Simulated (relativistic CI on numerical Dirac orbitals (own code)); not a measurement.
Calculated at this level of theory: Dirac-Coulomb-Breit CI, orbitals from a KLI potential per configuration, model QED, unscaled Slater integrals (own radial code, finite nucleus).

The strongest absorption lines from the ground level of an ion, among the configurations computed and to levels below about 747 eV (vacuum wavelength in Å, gf): 17.231 (2.6), 28.708 (0.17), 29.097 (5.7), 30.524 (2.5), 32.720 (1.3), 33.795 (0.47), 34.054 (0.21), 34.458 (0.62).

(1) Which ion is it?
A. Es61+
B. Ac51+
C. Rf66+
D. Es63+

Answers

(1) A. Es61+ has 38 electrons and the ground level 4s²4p⁶4d² ³F2; the strongest line goes to 4s²4p⁶4d4f ³G°3. The pattern of lines fixes the number of electrons, and along that sequence the line energies rise steadily with the charge (about as its square where n changes within one kind of shell, about linearly where n is kept but much faster in heavy ions where fine structure, which grows about as Z⁴, sets the gap, and irregularly where shells cross), which fixes Z. Configurations outside the model, such as inner-shell arrays, can give stronger lines. At this charge energies of transitions that change n are usually good to better than 1 %, and those within a shell (Δn = 0) to a few per cent.

LS names give the leading component of a level, which can be under half, so a name can repeat, a term be missing and a line seem to break the LS rules.

The calculation behind this took 1.1 s on one thread of Arm Neoverse V2. The host was shared, so the time is rough.
